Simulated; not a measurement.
Results of a calculation; reference values are marked as such.
Task: Am55+, 40 electrons, occupied as [Kr] 4d4. Code: a radial shooting solver on a logarithmic mesh with Libxc functionals. Model: scalar-relativistic Kohn-Sham, PBE, spin-polarised, spherical densities, finite nucleus; open shells are filled with parallel spins first (spin-orbit coupling, left out, can overturn this in heavy ions); Fermi nuclear charge, rms radius 5.9048 fm. Some entries of the table are withheld. Estimate them.

orbital,occ.,eigenvalue (hartree),<r> (bohr),<r^2> (bohr^2)
1s up,1,-4718.102,0.01301,0.0002390
1s down,1,-4718.098,0.01301,0.0002390
2s up,1,-982.0728,0.05457,0.003549
2s down,1,-981.8383,0.05456,0.003549
2p up,3,-826.6194,0.05128,0.003226
2p down,3,-826.4157,0.05127,0.003225
3s up,1,-328.7490,0.1395,0.02228
3s down,1,-328.6301,0.1395,0.02226
3p up,3,-285.5645,0.1438,0.02397
3p down,3,-285.4311,0.1437,0.02394
3d up,5,-250.8718,(1),0.01981
3d down,5,-250.6701,(2),0.01980
4s up,1,-152.1601,0.2811,0.08892
4s down,1,-151.5666,0.2811,0.08897
4p up,3,-136.4137,0.2958,(3)
4p down,3,-135.8316,0.2960,(4)
4d up,4,-122.6313,(5),0.09876
4d down,0,-122.0474,(6),0.09894

Result: 
(1) 3d up <r> (bohr): 0.1305
(2) 3d down <r> (bohr): 0.1305
(3) 4p up <r^2> (bohr^2): 0.09910
(4) 4p down <r^2> (bohr^2): 0.09925
(5) 4d up <r> (bohr): 0.2938
(6) 4d down <r> (bohr): 0.2941

The run behind this needed 0.2 s of wall time on one thread (processor not recorded).
